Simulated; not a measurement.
Species: Lr49+. Configuration: [Kr] 4d10 4f8.

Calculated with a radial shooting solver on a logarithmic mesh with Libxc functionals: scalar-relativistic Kohn-Sham, PBE, spin-unpolarised, spherical densities, point nucleus.

Energy parts (eV):
| part | energy |
|---|---|
| total | -980023.33 |
| kinetic | 1237631.10 |
| electron-nucleus | -2432508.18 |
| Hartree | 228225.41 |
| exchange-correlation | -13371.65 |

Orbitals (lengths in bohr, moments of r in powers of bohr; r(max) is where P^2 peaks):
orbital,occ.,eigenvalue (eV),<r^4>,r(max)
1s,2,-156546.8,1.031e-07,0.006451
2s,2,-32380.27,0.00001328,0.04001
2p,6,-26007.15,0.00001401,0.03566
3s,2,-10027.65,0.0004608,0.1143
3p,6,-8298.640,0.0006090,0.1202
3d,10,-7088.271,0.0004746,0.09887
4s,2,-4130.478,0.007856,0.2495
4p,6,-3542.065,0.01110,0.2708
4d,10,-3069.499,0.01235,0.2700
4f,8,-2632.626,0.009873,0.2244

The highest occupied level is 4f at -2632.6 eV. The density falls to 0.001 e/bohr^3 at r = 0.86 bohr. For comparison, the ionisation energy in NIST's Atomic Spectra Database is 2570 eV (theoretical). In exact Kohn-Sham theory the highest level is minus the ionisation energy, but local and semilocal functionals leave it too shallow, through self-interaction and a potential that decays too fast; potentials with the right tail come closer. Summed over all electrons, <r^2> = 2.565 bohr^2, which gives a Langevin (diamagnetic) susceptibility term of -2.03 x 10^-6 cm^3/mol.

Beside tabulated values, note that spin-unpolarised runs miss the spin-polarisation part of the exchange energy of open shells, and scalar-relativistic runs lack spin-orbit coupling.

Cost: the calculation behind this needed 0.12 s of wall time on one thread (processor not recorded).
